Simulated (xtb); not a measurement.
xtb input (GFN1-xTB):

```bash
xtb mol.xyz --gfn 1 --sp --chrg 1 --uhf 0
```
mol.xyz:
```
10

C      1.33458049     0.02352203    -0.00499366
N      0.74068822    -1.17531100    -0.03420576
C     -0.56596082    -1.17761905    -0.02876849
N     -1.26636945    -0.02231981     0.00473843
C     -0.60687594     1.15694776     0.03315694
N      0.69904700     1.20068638     0.02881864
H      2.41830064     0.04262264    -0.00904866
H     -1.12289691    -2.10751911    -0.05102236
H     -2.28337398    -0.04024455     0.00854380
H     -1.19605246     2.06664754     0.05969928
```

Output:

```
-----------------------------------------------------------
     |                   =====================                   |
     |                           x T B                           |
     |                   =====================                   |
     |                         S. Grimme                         |
     |          Mulliken Center for Theoretical Chemistry        |
     |                    University of Bonn                     |
      -----------------------------------------------------------

   xtb is free software: you can redistribute it and/or modify it under
   the terms of the GNU Lesser General Public License as published by
   the Free Software Foundation, either version 3 of the License, or
   (at your option) any later version.

   xtb is distributed in the hope that it will be useful,
   but WITHOUT ANY WARRANTY; without even the implied warranty of
   MERCHANTABILITY or FITNESS FOR A PARTICULAR PURPOSE.  See the
   GNU Lesser General Public License for more details.

   Cite this work as:
   * C. Bannwarth, E. Caldeweyher, S. Ehlert, A. Hansen, P. Pracht,
     J. Seibert, S. Spicher, S. Grimme, WIREs Comput. Mol. Sci., 2020, 11,
     e01493. DOI: 10.1002/wcms.1493

   for GFN2-xTB:
   * C. Bannwarth, S. Ehlert and S. Grimme., J. Chem. Theory Comput., 2019,
     15, 1652-1671. DOI: 10.1021/acs.jctc.8b01176
   for GFN1-xTB:
   * S. Grimme, C. Bannwarth, P. Shushkov, J. Chem. Theory Comput., 2017,
     13, 1989-2009. DOI: 10.1021/acs.jctc.7b00118
   for GFN0-xTB:
   * P. Pracht, E. Caldeweyher, S. Ehlert, S. Grimme, ChemRxiv, 2019, preprint.
     DOI: 10.26434/chemrxiv.8326202.v1
   for GFN-FF:
   * S. Spicher and S. Grimme, Angew. Chem. Int. Ed., 2020, 59, 15665-15673.
     DOI: 10.1002/anie.202004239

   for ALPB and GBSA implicit solvation:
   * S. Ehlert, M. Stahn, S. Spicher, S. Grimme, J. Chem. Theory Comput.,
     2021, 17, 4250-4261. DOI: 10.1021/acs.jctc.1c00471

   for ddCOSMO and CPCM-X implicit solvation:
   * M. Stahn, S. Ehlert, S. Grimme, J. Phys. Chem. A,
     2023, XX, XXXX-XXXX. DOI: 10.1021/acs.jpca.3c04382

   for DFT-D4:
   * E. Caldeweyher, C. Bannwarth and S. Grimme, J. Chem. Phys., 2017,
     147, 034112. DOI: 10.1063/1.4993215
   * E. Caldeweyher, S. Ehlert, A. Hansen, H. Neugebauer, S. Spicher,
     C. Bannwarth and S. Grimme, J. Chem. Phys., 2019, 150, 154122.
     DOI: 10.1063/1.5090222
   * E. Caldeweyher, J.-M. Mewes, S. Ehlert and S. Grimme, Phys. Chem. Chem. Phys.
     2020, 22, 8499-8512. DOI: 10.1039/D0CP00502A

   for sTDA-xTB:
   * S. Grimme and C. Bannwarth, J. Chem. Phys., 2016, 145, 054103.
     DOI: 10.1063/1.4959605

   in the mass-spec context:
   * V. Asgeirsson, C. Bauer and S. Grimme, Chem. Sci., 2017, 8, 4879.
[...]
 classical contributions        ...        0 min,  0.000 sec (  0.156%)
 integral evaluation            ...        0 min,  0.002 sec ( 25.899%)
 iterations                     ...        0 min,  0.002 sec ( 20.974%)
 molecular gradient             ...        0 min,  0.005 sec ( 50.263%)
 printout                       ...        0 min,  0.000 sec (  1.362%)

         :::::::::::::::::::::::::::::::::::::::::::::::::::::
         ::                     SUMMARY                     ::
         :::::::::::::::::::::::::::::::::::::::::::::::::::::
         :: total energy             -17.564321330556 Eh    ::
         :: gradient norm              0.021039965152 Eh/a0 ::
         :: HOMO-LUMO gap              2.741122522594 eV    ::
         ::.................................................::
         :: SCC energy               -17.784080103186 Eh    ::
         :: -> electrostatic           0.156045849549 Eh    ::
         :: repulsion energy           0.223334552865 Eh    ::
         :: dispersion energy         -0.003575780235 Eh    ::
         :: halogen bond corr.         0.000000000000 Eh    ::
         :: add. restraining           0.000000000000 Eh    ::
         :: total charge               1.000000000000 e     ::
         :::::::::::::::::::::::::::::::::::::::::::::::::::::

           -------------------------------------------------
          |                Property Printout                |
           -------------------------------------------------

    * Orbital Energies and Occupations

         #    Occupation            Energy/Eh            Energy/eV
      -------------------------------------------------------------
         1        2.0000           -1.0673882             -29.0451
       ...           ...                  ...                  ...
         3        2.0000           -1.0003007             -27.2196
         4        2.0000           -0.9057422             -24.6465
         5        2.0000           -0.8846750             -24.0732
         6        2.0000           -0.8615115             -23.4429
         7        2.0000           -0.8293515             -22.5678
         8        2.0000           -0.8059583             -21.9312
         9        2.0000           -0.8052596             -21.9122
        10        2.0000           -0.7696018             -20.9419
        11        2.0000           -0.7475170             -20.3410
        12        2.0000           -0.7278473             -19.8057
        13        2.0000           -0.7198312             -19.5876
        14        2.0000           -0.6903700             -18.7859
        15        2.0000           -0.6561844             -17.8557 (HOMO)
        16                         -0.5554500             -15.1146 (LUMO)
Note: The following floating-point exceptions are signalling: IEEE_DENORMAL
normal termination of xtb
        17                         -0.5323069             -14.4848
        18                         -0.4240700             -11.5395
        19                         -0.3542176              -9.6388
        20                         -0.3245091              -8.8303
        21                         -0.3096584              -8.4262
        22                         -0.2890533              -7.8655
        23                         -0.0554883              -1.5099
        24                         -0.0442548              -1.2042
        25                         -0.0369303              -1.0049
        26                          0.0343116               0.9337
       ...                                ...                  ...
        32                          0.3314472               9.0191
      -------------------------------------------------------------
                  HL-Gap            0.1007344 Eh            2.7411 eV
             Fermi-level           -0.6058172 Eh          -16.4851 eV

  Mulliken/CM5 charges         n(s)   n(p)   n(d)
     1C     0.35159  0.45615   1.034  2.615  0.000
     2N    -0.24403 -0.43011   1.529  3.715  0.000
     3C     0.32597  0.42933   1.014  2.660  0.000
     4N    -0.17329 -0.52795   1.442  3.731  0.000
     5C     0.32597  0.42933   1.014  2.660  0.000
     6N    -0.24403 -0.43011   1.529  3.715  0.000
     7H     0.11829  0.19398   0.882  0.000  0.000
     8H     0.11925  0.19389   0.881  0.000  0.000
     9H     0.30101  0.49162   0.699  0.000  0.000
    10H     0.11925  0.19389   0.881  0.000  0.000

Wiberg/Mayer (AO) data.
largest (>0.10) Wiberg bond orders for each atom

 ---------------------------------------------------------------------------
     #   Z sym  total        # sym  WBO       # sym  WBO       # sym  WBO
 ---------------------------------------------------------------------------
     1   6 C    3.889 --     6 N    1.376     2 N    1.376     7 H    0.958
                             4 N    0.102
     2   7 N    3.061 --     3 C    1.502     1 C    1.376
     3   6 C    3.901 --     2 N    1.502     4 N    1.279     8 H    0.957
     4   7 N    3.591 --     5 C    1.279     3 C    1.279     9 H    0.876
                             1 C    0.102
     5   6 C    3.901 --     6 N    1.502     4 N    1.279    10 H    0.957
     6   7 N    3.061 --     5 C    1.502     1 C    1.376
     7   1 H    0.998 --     1 C    0.958
     8   1 H    0.990 --     3 C    0.957
     9   1 H    0.913 --     4 N    0.876
    10   1 H    0.990 --     5 C    0.957
 ---------------------------------------------------------------------------

Topologies differ in total number of bonds
Writing topology from bond orders to xtbtopo.mol

 dipole moment from electron density (au)
     X       Y       Z
  -2.0008  -0.0353   0.0075  total (Debye):    5.086

           -------------------------------------------------
          | TOTAL ENERGY              -17.564321330556 Eh   |
          | GRADIENT NORM               0.021039965152 Eh/α |
          | HOMO-LUMO GAP               2.741122522594 eV   |
           -------------------------------------------------

------------------------------------------------------------------------
------------------------------------------------------------------------
 total:
 SCF:
```
